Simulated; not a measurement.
The gradient vanishes at this geometry of AsH3 (point group D3h).

```xyz
4

As     0.0000     0.0000     0.0000
H     -0.7348     0.0000     1.2728
H     -0.7348     0.0000    -1.2728
H      1.4696     0.0000     0.0000
```
Charge 0, spin multiplicity 1.

Problem. A frequency calculation with B3LYP (VWN5)-D3(BJ)/def2-TZVP, restricted follows. What does it show?

Solution. First-order saddle, 1126i cm⁻¹. Vibrational wavenumbers (cm⁻¹): 1126i, 904, 904, 2408, 2474, 2474. The lowest imaginary mode moves mainly H2, H3, H4. Stepping along it and relaxing lowers the energy by 171.0 kJ/mol: the bonds are kept, in a shape that is pyramidal, angles summing to 276° (that point against this one: As–H 1.53 against 1.47 Å; sorted bond angles differing by up to 28°), and the point group is then C3v (minimum). The finite-difference Hessian keeps the D3 coordination weights fixed.
